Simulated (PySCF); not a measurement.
Species: C₇H₇OS (doublet state).
SMILES with atom numbers: `[OH:1][CH2:2][c:3]1[cH:4][cH:5][c:6]([S:7])[cH:8][cH:9]1` (hydrogens: H10 on O1; H11, H12 on C2; H13 on C4; H14 on C5; H15 on C8; H16 on C9)

Theory: UKS B3LYP, pcH-1 on C H O S, non-relativistic, mean-field spin-orbit, GIAO (PySCF). The structure is a single GFN2-xTB conformer in the gas phase; no vibrational or solvent corrections. Couplings are sensitive to structure, and on GFN2-xTB geometries they can be far from those on DFT ones, by a factor of two or more for some ions and for spin on atoms past the first row.

Output of the driver script. The program numbers atoms from 0.

```
UKS, coarse grid
  cycle   1  E = -744.26250209  |g| = 5.06e-01
  cycle   2  E = -744.15054862  |g| = 7.64e-01
  cycle   3  E = -744.35987819  |g| = 9.31e-02
  cycle   4  E = -744.36361722  |g| = 3.19e-02
  cycle   5  E = -744.36412074  |g| = 9.68e-03
  cycle   6  E = -744.36417350  |g| = 8.61e-03
  cycle   7  E = -744.36422137  |g| = 2.02e-03
  cycle   8  E = -744.36422697  |g| = 2.15e-03
  cycle   9  E = -744.36423074  |g| = 4.60e-04
UKS, final grid
  cycle   1  E = -744.36420744  |g| = 6.10e-04
  cycle   2  E = -744.36420720  |g| = 1.05e-03
  cycle   3  E = -744.36420778  |g| = 1.52e-04
  cycle   4  E = -744.36420782  |g| = 1.43e-04
  cycle   5  E = -744.36420787  |g| = 4.13e-05
  cycle   6  E = -744.36420787  |g| = 1.36e-05
E = -744.36420787 Eh   <S^2> = 0.7654 (exact 0.7500)
g shifts (ppm)      1          2          3
  rmc          -210       -210       -210
  gc             -2         51         44
  oz_so          65      10520     157532
  total        -147      10361     157367
hyperfine (MHz)  atom isotope    a_iso     a_fc   dipolar eigenvalues
    0   17O      -4.16      -4.16     -5.53      2.64      2.88
    1   13C      -5.40      -5.40     -0.28     -0.18      0.46
    2   13C      17.88      17.88    -15.74    -14.53     30.27
    3   13C     -14.34     -14.34    -10.41      4.67      5.74
    4   13C      12.54      12.54    -12.45    -12.06     24.51
    5   13C     -22.94     -22.94     -6.23      2.34      3.90
    6   33S      15.15      15.15    -69.72    -69.26    138.98
    7   13C      12.39      12.39    -12.25    -11.87     24.12
    8   13C     -14.29     -14.29    -10.59      4.78      5.81
    9    1H      -1.38      -1.38     -2.01     -0.02      2.03
   10    1H       3.59       3.59     -1.28     -0.76      2.04
   11    1H       2.31       2.31     -1.22     -0.77      1.99
   12    1H       4.08       4.08     -1.77     -0.41      2.18
   13    1H     -10.66     -10.66     -3.21     -2.16      5.37
   14    1H     -10.51     -10.51     -3.12     -2.17      5.29
   15    1H       4.17       4.17     -1.74     -0.46      2.20
```

Task: Find the weak point of this converged calculation.

Result: The largest g shift is +0.157, past the limit of 0.03 at which the run flags a species of elements up to argon. The orbital-Zeeman/spin–orbit term is second order, a sum of spin–orbit matrix elements over excitation energies, so it grows and becomes less reliable as an excited state comes close; a shift this large should be checked with a method that treats spin–orbit coupling variationally or among several states. The contact and dipolar couplings don't rest on that expansion, but they belong to the state that the SCF found, and a close-lying state with the spin in another orbital would have other couplings; no stability test was run. The run left out the spin–orbit part of the hyperfine coupling.

Task: Where is the spin in this solution (atoms counted from 1)?

Result: Largest spin populations (Mulliken): S7 (+0.76), C3 (+0.20), C5 (+0.16) and C8 (+0.16). Four atoms exceed +0.15. ⟨S²⟩ = 0.7654 against the exact 0.7500, 2.1 % above the value of a pure doublet state. 

Task: Average a_iso over equivalent nuclei, turn it into first-order splittings with g = 2.0023, and give the multiplets for abundant isotopes (0.05 mT or more).

Result: 
```csv
nuclei (from 1),isotope,I,position,a_iso (MHz),|a| (mT),splits into
H14/H15,1H,1/2,"3 bonds from S7, on C5 of spin population +0.16",-10.6,0.38,1:2:1 triplet
H13/H16,1H,1/2,4 bonds from S7,4.1,0.15,1:2:1 triplet
H11/H12,1H,1/2,6 bonds from S7,2.9,0.11,1:2:1 triplet
```

Nuclei that the bonding pattern makes equivalent are averaged, as if the motion that swaps them (rotation, inversion, ring flip) were fast.

The PySCF run behind this (16 atoms in its input) took 82 s of wall time on one thread of Arm Neoverse V2, with a peak memory of 1 GiB. The host was shared with other jobs, which can slow a run.
